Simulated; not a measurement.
cis-Sn(NCMe)2Cl4 (C4H6Cl4N2Sn). Charge 0, multiplicity 1. Geometry PBE-D4/def2-SVP, basis def2-TZVP.

```xyz
17

Sn   -1.028    0.682    0.171
N    -0.039   -0.736   -1.604
C    -0.382   -1.034   -2.681
C    -0.879   -1.356   -4.003
H    -1.853   -0.837   -4.129
H    -1.033   -2.447   -4.111
H    -0.177   -1.003   -4.784
Cl   -1.655    1.957    2.096
N     0.978    0.109    1.470
C     1.478    0.303    2.507
C     2.047    0.583    3.810
H     1.350    1.254    4.353
H     3.028    1.087    3.708
H     2.174   -0.353    4.390
Cl   -2.831    1.021   -1.376
Cl   -1.688   -1.474    0.964
Cl    0.509    2.246   -0.781
```

| run | HOMO (eV) | LUMO (eV) |
| --- | --- | --- |
| A | -8.06 | -2.79 |
| B | -9.42 | -1.83 |
| C | -6.79 | -3.87 |
| D | -6.64 | -3.59 |
| E | -6.47 | -3.51 |
| F | -7.00 | -3.48 |

In the def2 sets Sn takes a core potential; there is no spin–orbit coupling. Single mean-field runs in def2-TZVP are fitted with def2-universal-jkfit.

**Question.** The runs used BLYP, CAM-B3LYP, LDA (SPW92), PBE, PBE0, r2SCAN. Estimate which is which.

**Answer.** A PBE0 (25 % exact exchange); B CAM-B3LYP (range-separated); C LDA (SPW92) (0 % exact exchange); D PBE (0 % exact exchange); E BLYP (0 % exact exchange); F r2SCAN (0 % exact exchange). Exact exchange lowers occupied and raises empty levels; among semilocal functionals meta-GGAs tend to open the gap a little, and such runs are hard to tell apart. The gap grows from 2.91 eV (LDA (SPW92)) to 7.59 eV (CAM-B3LYP).

Run times: 6 timed runs behind this (inputs of 17 atoms) took 5.5 to 12 s of wall time each (median 7.8 s), on one NVIDIA H100 GPU, with 2 threads of AMD EPYC 7R13. Of these: PBE-D4/def2-TZVP single point, 6.5 s. Launch command: `dft run in.yaml --threads 2 --pin off --events-out ev --progress --plain --max-ram 32768MiB --backend cuda --devices 0, --max-vram 18GiB`. The hosts and some GPUs were shared, so the times are rough. The program was a development build.
